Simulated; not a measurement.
A made-up structure of C$_{2}$H$_{4}$BN, closed shell:

```xyz
8
angstrom
C 0.7448 1.1451 0.6266
B 0.0949 -0.0760 -0.0055
C -0.5570 -1.1651 -0.5503
N -1.0566 -2.2206 -0.9725
H 0.6664 2.0571 0.0301
H 0.0938 -1.9945 -0.4396
H 0.1705 1.3282 1.5478
H -1.8437 -2.0597 -1.6132
```

It is relaxed with PBE-D4/def2-SVP and then PBE0-D4/def2-TZVP. Atoms count as bonded within 1.22 times the sum of their covalent radii (H–H: 0.88 Å). The end point is not checked to be a true minimum.

(1) Does its bonding change? (A judgement: the text doesn't fix the answer.)

## Answers

(1) By the calculation: No: no bond forms or breaks.

Where it ends: The first stage lowers the energy by 4.30 eV in 20 steps. It ends as C₂H₄BN ([CH2][B][CH][NH]):
C1  (0.333, 1.105, 0.396)
B2  (-0.005, -0.200, 0.092)
C3  (-0.391, -1.625, -0.263)
N4  (-1.130, -1.973, -1.247)
H5  (-0.006, 1.958, -0.183)
H6  (-0.011, -2.436, 0.369)
H7  (0.966, 1.349, 1.244)
H8  (-1.443, -1.164, -1.787)
(Å)

Labels in which every atom is bracketed show which atoms are joined, not bond orders.

For scale, one of the runs: PBE0-D4/def2-TZVP relaxation, 148 basis functions, launched by `dft run in.yaml --threads 2 --pin off --events-out ev --progress --plain --max-ram 4352MiB`. Hardware: 2 CPU threads of an Intel Xeon Platinum 8488C, shared host. Wall time about 21 s.
